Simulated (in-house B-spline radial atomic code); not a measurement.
## Ionising neutral nobelium with different functionals

Computed with an all-electron radial atomic-structure program (B-spline basis): scalar-relativistic (spin-free X2C) Hamiltonian, Fermi nucleus of rms radius 5.89892 fm, spin-polarised at highest spin, spherical fractional occupations for the functionals, the average over the highest-spin determinants for Hartree-Fock. The ionisation energy is the difference of two self-consistent energies, [Rn] 5f14 7s2 → [Rn] 5f14 7s1, without Breit or QED terms; ε is the level of the shell that loses the electron (its least bound occupied spin orbital). There is no spin-orbit coupling in this Hamiltonian.

```
           method                    rung  ΔSCF (eV)  -ε(7s) (eV)
     Hartree-Fock            Hartree-Fock       5.41         5.63
    HF fractional            Hartree-Fock       5.41         5.63
         LDA VWN5                     LDA       6.92         4.31
         LDA PW92                     LDA       6.92         4.31
LDA exchange-only                     LDA       5.83         3.43
              PBE                     GGA       6.65         4.09
           PBEsol                     GGA       6.62         4.12
             BLYP                     GGA       6.72         4.03
             RPBE                     GGA       6.56         4.00
             PW91                     GGA       6.69         4.14
             BP86                     GGA       6.80         4.27
             AM05                     GGA       6.56         4.06
             OLYP                     GGA       6.40         3.73
             TPSS                meta-GGA       6.43         4.01
             SCAN                meta-GGA       6.53         4.26
           r2SCAN                meta-GGA       6.41         4.19
            M06-L                meta-GGA       6.64         4.21
          revTPSS                meta-GGA       6.45         4.07
             PBE0           global hybrid       6.47         4.65
            B3LYP           global hybrid       6.73         4.61
            TPSSh           global hybrid       6.39         4.24
        BHandHLYP           global hybrid       6.43         5.13
          r2SCAN0           global hybrid       6.35         4.73
            B97-1           global hybrid       6.74         4.50
            HSE06  range-separated hybrid       6.49         4.34
            wB97X  range-separated hybrid       6.79         6.50
        CAM-B3LYP  range-separated hybrid       6.65         5.64
          LC-wPBE  range-separated hybrid       6.25         6.43
```

Task: Among the functionals, which spreads more, the ΔSCF values or the orbital energies?

Result: The orbital energies: ΔSCF values span about 1.09 eV and the orbital energies 3.07 eV.

Task: How do they compare with the NIST value?

Result: NIST lists 6.626 eV (measured, ground level to ground level). Errors run from -1.22 to +0.30 eV; PBEsol is closest (-0.01 eV), but part of that can be cancellation, since the calculations leave out Breit-QED terms. Hartree-Fock also lacks correlation.

Cost: 28 timed runs behind this took 0.6 to 7.9 s of wall time each (median 0.98 s), on one thread (processor not recorded).
